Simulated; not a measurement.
Reactions of `C[C](=N)[GeH2][OH]`.

Computed with an electronic-structure code on PBE0-D4/def2-TZVP structures; ΔE is electronic, products minus reactants. CCSD(T)/CBS is the MP2 limit (def2-TZVPP, def2-QZVPP) plus CCSD(T) − MP2 in def2-TZVPP, frozen cores. This one scheme is used for every species. Functionals use def2-TZVPP. Elements past krypton have def2 core potentials. For Br, Ge, In outer-core shells are correlated without core-valence functions, which leaves a few kJ/mol of doubt a bond. Scalar relativity is left out up to krypton. Each species was taken in one conformer, which may not be the lowest.

```tsv
reaction	CCSD(T)/CBS(def2) (kJ/mol)
`C[C](=N)[GeH2][OH]` + CH₃OH → `C[O][GeH2][OH]` + `CC=N`	-46
`C[C](=N)[GeH2][OH]` + `C[SiH](N)Br` → `C[C](=N)[GeH3]` + `N[SiH](Br)CO`	143
`C[C](=N)[GeH2][OH]` + `O[SiH2]O` → `O[SiH2][O][GeH2][OH]` + `CC=N`	?
`C[C](=N)[GeH2][OH]` + `BC(=C)Br` → `[BH2][GeH2][C](C)=N` + `C=C(O)Br`	135
`C[C](=N)[GeH2][OH]` + `O[SiH2]O` → `CC(=N)O[SiH2]O` + `[OH][GeH3]`	-6
`C[C](=N)[GeH2][OH]` + `FC1=CN1` → `[OH][GeH2][C]1=CN1` + `CC(=N)F`	?
`C[C](=N)[GeH2][OH]` + `[NH2][InH][Cl]` → `[NH2][GeH2][OH]` + `C[C](=N)[InH][Cl]`	11
`C[C](=N)[GeH2][OH]` + NH₃ → `CC(=N)N` + `[OH][GeH3]`	4
```

(1) Fill in the missing values. (Best estimate.)

Largest T1 diagnostic: 0.014, for `C[C](=N)[InH][Cl]`.

Answers

(1) The program gave: `C[C](=N)[GeH2][OH]` + `O[SiH2]O` → `O[SiH2][O][GeH2][OH]` + `CC=N`: -65.1 kJ/mol; `C[C](=N)[GeH2][OH]` + `FC1=CN1` → `[OH][GeH2][C]1=CN1` + `CC(=N)F`: -94.7 kJ/mol.

Wall times of runs on species here (4 to 13 atoms): PBE0-D4/def2-TZVPP single point (22 runs), 0.4 to 7.5 s each on 2 to 4 threads, plus one NVIDIA H100 GPU for 2 of the runs; PBE0-D4/def2-TZVP vibrational analysis (15 runs), 7.5 s to 2.5 min each on 2 to 4 threads. They ran on various AMD EPYC, Arm Neoverse and Intel Xeon processors (where recorded). Some hosts and some GPUs were shared, so the times are rough. The program was a development build.
